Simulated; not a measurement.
## Worked example: Si(CH3)(NH2)2(SiH3) → [SiH3]+ + Si(CH3)(NH2)2 + e⁻

Species: Si(CH3)(NH2)2(SiH3), singlet; [SiH3]+ `[SiH3+]`, singlet; Si(CH3)(NH2)2, doublet. 

Shapes, held fixed at every level: PBE0-D4/def2-TZVP. Flexible molecules stand in one conformer, not always the lowest. Programs: an electronic-structure code. Electronic energies: no zero-point or thermal term.

At CCSD(T)/CBS estimate; 1 Eh = 27.2114 eV:

```
            species  energy (Eh)
Si(CH3)(NH2)2(SiH3)  -731.710430
            [SiH3]+  -290.511056
      Si(CH3)(NH2)2  -440.774319
```

Task: Work out ΔE of the reaction at this level.

Result: 
1. Products less reactants: (-290.511056) + (-440.774319) − [(-731.710430)] = 0.425055 Eh = +11.57 eV.

Other levels give +10.05 (HF/def2-TZVPP) to +11.54 eV (wB97X-V/def2-TZVPP). No measured value is set beside it here. Open shells run unrestricted unless RO is named. The CBS estimate extrapolates MP2 from def2-TZVPP and def2-QZVPP and adds CCSD(T) − MP2 in the triple-zeta set, cores frozen. The onset seen in experiment also holds zero-point changes and kinetic shifts.

Time and hardware: 20 of the runs behind this (inputs of 4 to 15 atoms) needed 0.3 s to 16 min of wall time each (median 3 s), on 2 to 4 threads of AMD EPYC 7R13 or Arm Neoverse V2 (where recorded), plus one NVIDIA H100 GPU for 6 of the runs. Some hosts and some GPUs were shared, and the program was a development build.
